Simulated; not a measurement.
The numbers below are computed, except where a source is named.
Kinetic energies: the exact non-interacting value of the Kohn-Sham orbitals and orbital-free approximations, as 100 (|E| - |E exact|)/|E exact|, negative where the magnitude is too small. Species: Au+ [Xe] 4f14 5d10; H 1s1. Level of theory: non-relativistic Kohn-Sham, exchange-only B88, spin-polarised, spherical densities, point nucleus (a radial shooting solver on a logarithmic mesh with Libxc functionals). Every spin shell is full or empty, so the densities are truly spherical. Functionals are evaluated on that one density, not self-consistently.

\begin{tabular}{lrr}
functional & Au+ & H \\ \hline
exact (hartree) & 17865.4 & 0.497914 \\
Thomas-Fermi & -4.65 & -9.18 \\
TF + vW/9 & -0.70 & +1.93 \\
TF + vW/5 & +2.46 & +10.82 \\
LC94 & +0.01 & +1.51 \\
revAPBEK & +0.17 & +2.28 \\
Thakkar & -0.79 & +1.75 \\
Pearson & -0.85 & -3.04 \\
DePristo-Kress & -0.21 & +1.85 \\
Ernzerhof & -0.48 & +5.55 \\
\end{tabular}

Timing: of two timed runs behind this, the shorter took 0.04 s of wall time and the longer 0.19 s, on one thread (processor not recorded).
